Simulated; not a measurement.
Polarisabilities and homonuclear dispersion coefficients (atomic units). Level of theory: non-relativistic Kohn-Sham, LDA (Slater exchange, Perdew-Wang correlation), spin-polarised, spherical densities, point nucleus; open shells are filled with parallel spins first (spin-orbit coupling, left out, can overturn this in heavy ions) (a radial shooting solver on a logarithmic mesh with Libxc functionals). Response by self-consistent Sternheimer equations with the Hartree and adiabatic LDA kernel. For heavy and open-shell atoms this level of theory can miss by tens of per cent. "Uncoupled" leaves out the induced potential. Quadrupole and octupole values are given only where no p, d or f shell is open. The Sternheimer factor gamma scales a distant field gradient at the nucleus by 1 - gamma.

species      configuration  alpha1 (bohr^3)  alpha1, uncoupled  alpha2 (bohr^5)  alpha3 (bohr^7)     C6     C8  Sternheimer gamma  recommended alpha1
I2+      [Kr] 4d10 5s2 5p3            14.31              24.71                -                -  100.1      -                  -                   -
Nd+           [Xe] 4f4 6s1            105.5              147.4                -                -   1021      -                  -                   -
Ne+           [He] 2s2 2p5            1.408              1.662                -                -  2.478      -                  -                   -
Yb+          [Xe] 4f14 6s1            76.57              103.7             1542            12890  620.5  46280              -1.31                   -
Am3+              [Rn] 5f6            8.438              16.68                -                -      -      -                  -                   -
Fe2+              [Ar] 3d6            3.934              4.864                -                -  11.44      -                  -                   -
Os       [Xe] 4f14 5d6 6s2            74.70              151.2                -                -  866.5      -                  -            57 +/- 3
V             [Ar] 3d3 4s2            85.09              160.1                -                -  896.5      -                  -           87 +/- 10
H                      1s1            6.060              5.903            26.86            296.9  9.820  242.6              0.387   4.50711 +/- 3e-05

Recommended values: Schwerdtfeger and Nagle, table of static dipole polarisabilities (2023 update), measured or computed.

Beside tabulated values, note that relativity, absent from the non-relativistic runs, is large for the heavy elements.

Time and hardware: 9 timed runs behind this needed 0.05 to 1.6 s of wall time each (median 0.96 s), on one thread (processor not recorded).
